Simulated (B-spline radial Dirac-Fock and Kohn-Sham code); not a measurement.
# Energy-loss ionisation edge O2 (5p1/2) of At

System: the At atom in the configuration [Xe] 4f14 5d10 6s2 6p5. Level of theory: the first Born approximation with generalised oscillator strengths from a Dirac-Hartree-Slater potential (longitudinal and transverse terms; continuum final states only, so no white lines or fine structure); a B-spline atomic structure program. The edge is taken at 148.0 eV (tabulated value).

Input file task.json (cfg lists n, l and occupation; rrms is the nuclear radius in fm):

```json
{"items": [{
  "Z": 85,
  "q": 0,
  "cfg": [[1, 0, 2], [2, 0, 2], [2, 1, 6], [3, 0, 2], [3, 1, 6], [3, 2, 10], [4, 0, 2], [4, 1, 6], [4, 2, 10], [4, 3, 14], [5, 0, 2], [5, 1, 6], [5, 2, 10], [6, 0, 2], [6, 1, 5]],
  "A": 210,
  "rrms": 5.5391,
  "do": "eels",
  "beams": [[60, 10], [60, 20], [60, 50], [80, 20], [100, 5], [100, 10], [100, 50], [100, 100], [120, 100], [200, 10], [200, 100], [300, 5], [300, 20], [300, 50]],
  "edges": {"O2": 148.0}
}]}
```

Launch: `python xray2_run.py task.json out`

Edge shape dσ/dE in barn per eV:

```tsv
E − edge (eV)	60 kV, 20 mrad	100 kV, 5 mrad	100 kV, 100 mrad
1	185	75.8	180
3	199	80.2	198
6	205	77.5	215
10	242	73.2	291
15	245	64.7	323
20	197	53.5	266
30	139	38.3	199
40	103	28.6	159
50	78.2	21.9	130
65	53.7	15.1	102
80	38.3	10.7	83.6
100	25.4	7.16	66.9
125	16.0	4.62	51.7
150	10.7	3.20	40.5
200	5.65	1.79	25.8
250	3.55	1.14	17.5
300	2.50	0.789	12.8
```

For the first setting the maximum lies 15 eV above the edge. The intensity 300 eV above the edge is 1.0 % of the maximum.

Values without a named source are computed, but for edge energies of neutral atoms, which are taken from tables.
